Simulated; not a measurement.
Reactions of `[SH][GaH][Cl]`.

Program: an electronic-structure code. Geometries: PBE0-D4/def2-TZVP. ΔE: electronic, gas phase. CBS: MP2 limit from def2 TZ/QZ plus the TZ coupled-cluster correction, frozen cores. This one scheme is used for every species. For Br, Ga, Ge outer-core shells are correlated without core-valence functions, which leaves a few kJ/mol of doubt a bond. Scalar relativity is left out up to krypton. Each species was taken in one conformer, which may not be the lowest.

**Question.** Order these by ΔE at CCSD(T)/CBS, lowest first. (An estimate is asked.)
A. `[SH][GaH][Cl]` + `[Cl][GeH2][Cl]` → `[Cl][GaH][Cl]` + `[SH][GeH2][Cl]`
B. `[SH][GaH][Cl]` + `[F][Ga]([F])[SiH3]` → `[SiH3][GaH][SH]` + `[F][Ga]([F])[Cl]`
C. `[SH][GaH][Cl]` + `C=[C]1[AlH][CH]1F` → `[F][Ga]([SH])[Cl]` + `C=[C]1[CH2][AlH]1`
D. `[SH][GaH][Cl]` + H₂O → `[OH][GaH][SH]` + HCl
E. `[SH][GaH][Cl]` + `BS` → `B[S][GaH][Cl]` + H₂S
F. `[SH][GaH][Cl]` + `[GeH][Br]` → `[Cl][GaH][Br]` + `[SH][GeH]`
G. `[SH][GaH][Cl]` + `OC1=N[SiH]1O` → `[OH][GaH][SH]` + `O[SiH]1N=C1Cl`
H. `[SH][GaH][Cl]` + `[AlH2][CH2][SiH3]` → `[SiH3][CH2][GaH][Cl]` + `[AlH2][SH]`

**Answer.** C (-1.73 eV), H (-0.26 eV), F (-0.12 eV), A (-0.01 eV), E (+0.12 eV), B (+0.39 eV), D (+0.64 eV), G (+0.86 eV).

Largest T1 diagnostic: 0.015, for `[SH][GeH]`.

Wall-clock times of runs on species here (2 to 10 atoms): PBE0-D4/def2-TZVP relaxation (24 runs), 0.6 to 70 s each; PBE0-D4/def2-TZVP vibrational analysis (24 runs), 0.8 s to 2.8 min each. They ran on 2 to 4 threads of various AMD EPYC, Arm Neoverse and Intel Xeon processors (where recorded). Some hosts were shared with other jobs. The program was a development build.
